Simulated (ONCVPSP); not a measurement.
**Plane-wave convergence, ONCV potential for Cf (Z = 98)**

* Element: californium (Cf)
* Generator: ONCVPSP 4.0.1
* Type: optimised norm-conserving Vanderbilt (ONCV)
* Functional: PBE
* Relativity: scalar-relativistic
* Frozen core: [Xe] 4f14 5d10
* Valence charge: 20
* Reference configuration: 5f10 6s2 6p6 7s1.5 7p0.5
* Partial waves: 6s+7s: rc 2.25 bohr, ncon 4, nbas 7, qcut 5.1 1/bohr, 2 projectors; 6p+7p: rc 2.55 bohr, ncon 4, nbas 8, qcut 6.1 1/bohr, 2 projectors; d scattering state at 0.02 Ha: rc 2.00 bohr, ncon 4, nbas 7, qcut 5.6 1/bohr, 1 projector; 5f: rc 1.65 bohr, ncon 5, nbas 10, qcut 9.3 1/bohr, 2 projectors, debl 0.6 Ha
* Local potential: polynomial inside 1.30 bohr (lpopt 1, dvloc0 6 Ha)
* Core correction: none

In the d channel the program set the typed energies aside and used 0.050 Ha.

Question: For each optimised wave give the share of its norm inside rc, the residual kinetic energy above qcut (Ha) and the cutoffs (Ha) for errors of 10, 1, 0.1 and 0.01 mHa per electron.

Answer:

```csv
wave,norm inside rc,residual KE,10 mHa,1 mHa,0.1 mHa,0.01 mHa
6s,0.974,1.5e-05,6.3,9.4,11.4,15.4
7s,0.083,3.0e-05,3.0,9.1,11.7,19.2
6p,0.928,2.2e-08,4.6,6.0,11.6,14.1
7p,0.025,1.5e-08,2.8,4.4,8.7,12.9
d projector 1,0.333,2.3e-05,4.5,7.0,13.4,21.4
5f,0.826,4.7e-04,35.9,41.6,104.2,155.6
f projector 2,0.031,3.9e-05,27.8,35.5,41.3,56.3
```

The occupied waves need 42 Ha and 104 Ha for 1 and 0.1 mHa. Note: no bound ghost flagged; GHOST(+) flagged for s at 110.3 eV.

Time and hardware: the ONCVPSP run behind this took 6.4 s of wall time on one thread (processor not recorded).
